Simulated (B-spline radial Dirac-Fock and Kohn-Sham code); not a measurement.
# L1 emission of Bk⁺

System: Bk⁺, configuration [Rn] 5f9 7s1.

The run's input, task.json:

```json
{"items": [{
  "Z": 97,
  "q": 1,
  "cfg": [[1, 0, 2], [2, 0, 2], [2, 1, 6], [3, 0, 2], [3, 1, 6], [3, 2, 10], [4, 0, 2], [4, 1, 6], [4, 2, 10], [4, 3, 14], [5, 0, 2], [5, 1, 6], [5, 2, 10], [5, 3, 9], [6, 0, 2], [6, 1, 6], [7, 0, 1]],
  "A": 247,
  "rrms": 5.8153,
  "do": ["binding", "quiet", "decay"],
  "holes": ["K", "L1", "L2", "L3", "M1", "M2", "M3", "M4", "M5", "N1", "N2", "N3", "N4", "N5", "N6", "N7"]
}]}
```

Run with: `python xray_run.py task.json out`

Level of theory: a relativistic independent-particle model: LDA orbitals of the hole state, radiative multipoles to third order, Auger rates from the Coulomb interaction with a continuum orbital, Dirac-Fock energies; a radial atomic solver.

| line | multipole | energy (eV) | width (meV) | share (%) |
| --- | --- | --- | --- | --- |
| L1-L3 | E1 | 5832.0 | 238 | 7.38 |
| Lβ4 (L1-M2) | E1 | 19118.9 | 1150 | 35.8 |
| Lβ3 (L1-M3) | E1 | 20281.5 | 872 | 27.0 |
| L1-M4 | E2 | 20911.3 | 59.8 | 1.85 |
| L1-M5 | E2 | 21137.0 | 88.7 | 2.75 |
| Lγ2 (L1-N2) | E1 | 23698.2 | 316 | 9.80 |
| Lγ3 (L1-N3) | E1 | 24012.0 | 282 | 8.75 |
| L1-N4 | E2 | 24307.0 | 10.5 | 0.324 |
| L1-N5 | E2 | 24363.6 | 16.9 | 0.523 |
| L1-O2 | E1 | 24938.5 | 81.8 | 2.54 |
| Lγ4 (L1-O3) | E1 | 25016.0 | 74.4 | 2.31 |
| L1-O4 | E2 | 25131.2 | 2.05 | 0.0636 |
| L1-O5 | E2 | 25142.9 | 3.35 | 0.104 |
| L1-P2 | E1 | 25233.0 | 14.1 | 0.435 |
| L1-P3 | E1 | 25245.7 | 11.5 | 0.355 |

The listed lines hold 100.0 % of the radiative rate. The radiative width is 3.23 eV in the length form and 3.25 eV in the velocity form; the two differ because the transition energies are not eigenvalue differences of the potential that gave the orbitals.

Values without a named source are computed, but for edge energies of neutral atoms, which are taken from tables.
